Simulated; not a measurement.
W(OMe)F5 (CH3F5OW), relaxed as a singlet with RKS r2SCAN-D4/def2-SVP, starting from the GFN2-xTB geometry. Force threshold 0.02 eV/Å.

In the def2 sets W takes a core potential; there is no spin–orbit coupling.

Start:

Cartesian coordinates in Å:
```
W -0.8665 -0.0180 0.6745
O 0.7867 0.5160 0.2542
C 1.4601 0.1479 -0.9307
H 1.6392 -0.9420 -0.9091
H 2.4205 0.6716 -1.0067
H 0.8244 0.4184 -1.7957
F -2.5766 -0.6405 0.9660
F -0.4799 -1.7444 0.0687
F -1.3547 1.6600 1.3104
F -1.4759 0.4513 -1.0301
F -0.3774 -0.5204 2.3985
```

```csv
step,energy (eV),largest force component (eV/Å),SCF passes
1,-18531.4723,2.560,23
2,-18531.7178,0.372,27
3,-18531.7399,0.292,22
4,-18531.7551,0.145,21
5,-18531.7637,0.106,22
6,-18531.7652,0.139,21
7,-18531.7674,0.071,21
8,-18531.7682,0.040,21
9,-18531.7685,0.033,20
10,-18531.7688,0.025,21
11,-18531.7689,0.013,22
```

Force components are those of the run's own axes.

End:

```xyz
11

W    -1.002   -0.083    0.703
O     0.644    0.270   -0.027
C     1.627    0.196   -1.021
H     1.910   -0.858   -1.172
H     2.506    0.777   -0.703
H     1.225    0.610   -1.960
F    -2.714   -0.555    1.256
F    -0.792   -1.877    0.226
F    -1.295    1.670    1.252
F    -1.775    0.305   -0.953
F    -0.334   -0.456    2.398
```

By distances, no bond broke or formed. The bond that changes most is W1–O2, from 1.79 to 1.83 Å (atoms count from 1).

No frequencies were taken in this run, so the end may be a saddle point.

Hardware: 2 threads of AMD EPYC 7R13 on a shared host. Wall time 42 s.
